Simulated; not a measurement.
Values are calculated unless marked as measured or tabulated.
All-electron atom: Lr2+ in [Hg] 5f14 6p5.75 7s1 6f0.25 (fractional occupations, a model configuration). Code: a radial shooting solver on a logarithmic mesh with Libxc functionals. Model: non-relativistic Kohn-Sham, r2SCAN, spin-polarised, spherical densities, point nucleus; open shells are filled with parallel spins first (spin-orbit coupling, left out, can overturn this in heavy ions); meta-GGA in the generalised Kohn-Sham scheme; relativity is left out, which matters for an element this heavy.

X-ray form factor f0, the Fourier transform of the density (f0(0) = 101):

sin(theta)/lambda (1/angstrom)  f0 (electrons)
0.05                                    99.768
0.1                                     96.719
0.15                                    92.666
0.2                                     88.074
0.25                                    83.257
0.3                                     78.452
0.4                                     69.549
0.5                                     62.008
0.6                                     55.731
0.8                                     46.053
1                                       39.217
1.25                                    33.089
1.5                                     28.159
2                                       20.133

Cost: the calculation behind this took 0.4 s (wall time) on one thread of Arm Neoverse N1. The host was shared with other jobs.
